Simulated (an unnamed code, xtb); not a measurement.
Relative energy of two isomers of C2HFMgO

Structure I is `C#C[O][Mg][F]`, a singlet and structure II is `O=C=[CH][Mg][F]`, a singlet. Both are isolated molecules in the gas phase, relaxed with PBE0-D3(BJ)/def2-SVP.

Q: Which of the two would you expect CCSD(T)/def2-TZVP electronic energies to favour?

A: Structure II; the calculation gives E(II) − E(I) = −12.1 kcal/mol.

Level by level:

```
               level              geometry  E(II) − E(I) (kcal/mol)  departure from the last row (kcal/mol)  job, with rough time for the two
PBE0-D3(BJ)/def2-SVP  PBE0-D3(BJ)/def2-SVP                     −15.1                                    −3.0                optimisation, 75 s
        HF/def2-TZVP  PBE0-D3(BJ)/def2-SVP                      −9.9                                    +2.2           part of the CCSD(T) run
       MP2/def2-TZVP  PBE0-D3(BJ)/def2-SVP                     −11.6                                    +0.4           part of the CCSD(T) run
   CCSD(T)/def2-TZVP  PBE0-D3(BJ)/def2-SVP                     −12.1                                                     single point, 2.5 min
```

As drawn, II has 1 C=O, 1 C=C, 1 C–Mg in place of 1 C≡C, 1 C–O, 1 Mg–O.

None of the levels shown reverses the order. The largest departure from CCSD(T)/def2-TZVP is that of PBE0-D3(BJ)/def2-SVP, 3.0 kcal/mol. Levels run at GFN2-xTB geometries aren't shown.

With harmonic frequencies from PBE0-D3(BJ)/def2-SVP (ideal gas, rigid rotor, one conformer each, 298.15 K, 1 atm): on the last row, ΔE + ΔZPE = −12.0 kcal/mol. A mode under 50 cm⁻¹ makes harmonic enthalpies and free energies unreliable, so none is given.

The correlated steps freeze 5 core orbitals; the last core shell of Mg is correlated, in a basis made for valence electrons. Programs: unnamed code; the last row on 2 threads of Intel(R) Xeon(R) Processor @ 2.50GHz (Skylake/Cascade Lake) on a shared host.

Cost: 12 timed runs behind this (inputs of 6 atoms), on 2 threads of Intel Xeon at 2.5 GHz (Skylake/Cascade Lake). The machines were shared, and the unnamed code was a development build.
